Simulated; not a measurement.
Basis sets compared for NiH2(CO)2 (C2H2NiO2). Charge 0, multiplicity 1. Geometry PBE0-D4/def2-SVP. The program on 2 threads of Arm Neoverse V1 on a shared host; times are rough, and most runs start from earlier orbitals.

```xyz
7

C    -1.382    0.119    0.870
C     0.794    1.015   -1.010
Ni    0.121   -0.234    0.029
O    -2.358    0.424    1.379
O     1.165    1.875   -1.664
H     1.143   -1.470   -0.073
H     0.517   -1.728    0.468
```

The restricted singlet is unstable towards broken spin symmetry in Hartree–Fock (as tested in another run); at PBE-D4/def2-SVP, PBE-D4/def2-TZVP, PBE0-D4/def2-SVP, PBE0-D4/def2-TZVP this wasn't settled. In the singlet, H6 and H7 lie 0.87 Å apart (atoms count from 1), so H2 has formed as a molecule. No other spin state of charge 0 was run.

Binding counts from free atoms (C triplet, Ni triplet, O triplet, H doublet) in the same basis, without a counterpoise term.

```
           level  functions  energy (Eh)  HOMO (eV)  LUMO (eV)  binding per atom (eV)  wall time
 PBE-D4/def2-SVP         97   -1735.3805      -5.32      -2.69                   4.91      1.4 s
PBE0-D4/def2-SVP         97   -1735.3253      -6.94      -1.74                   4.45      1.9 s
```

Problem. Estimate the rows for PBE-D4/def2-TZVP (with forces), PBE0-D4/def2-TZVP.

Solution. 
| level | functions | energy (Eh) | HOMO (eV) | LUMO (eV) | binding per atom (eV) | wall time |
| --- | --- | --- | --- | --- | --- | --- |
| PBE-D4/def2-TZVP (with forces) | 181 | -1735.8775 | -5.71 | -3.01 | 4.78 | 3.2 s |
| PBE0-D4/def2-TZVP | 181 | -1735.8168 | -7.31 | -2.04 | 4.38 | 3.7 s |
